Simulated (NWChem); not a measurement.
|  | SMILES | formula | geometry optimised at |
|---|---|---|---|
| A | O[SeH] | H2SeO | PBE0/def2-SVP |
| B | [NH2][Cr](=[O])(=[S])[Cl] | CrNH2SOCl | PBE0/def2-SVP |
| C | [S]=[Cr]([Cl])(=[NH])[SH] | CrNH2S2Cl | B3LYP/6-31G* (spherical d) |
| D | [SiH](F)(Br)Br | SiHBr2F | B3LYP/6-31G* (spherical d) |

### Question
Rank by dipole moment, lowest first, as NWChem gives it at MN15-L/def2-SVP. Flexible species stand in one conformer each, which need not be the lowest.

### Answer
D (0.94 D), A (1.70 D), C (3.15 D), B (3.87 D)
